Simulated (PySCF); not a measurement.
All values below come from B3LYP-D3(BJ)/def2-TZVP (PySCF 2.14.0). Gas-phase values, no solvent. One relaxed conformer stands for a flexible species; it need not be the lowest. B3LYP has the VWN-RPA correlation part, as in Gaussian. Excitations are Tamm–Dancoff values on a coarser integration grid. The basis has no diffuse functions, so Rydberg states are missing or too high.

Reference species (SMILES): `NCN[SiH3]` (neutral, multiplicity 1).

```yaml
HOMO–LUMO gap: 6.71 eV
HOMO: -6.54 eV
T1 excitation (TDA): 5.39 eV
```

Changed species: `CN[SiH2]N`.

Predict the effect on the HOMO–LUMO gap, HOMO and T1 excitation (TDA).

the HOMO–LUMO gap rises by 0.30 eV, to 7.01 eV; the HOMO goes up by 0.15 eV, to -6.39 eV; the T1 excitation (TDA) rises by 0.41 eV, to 5.80 eV.
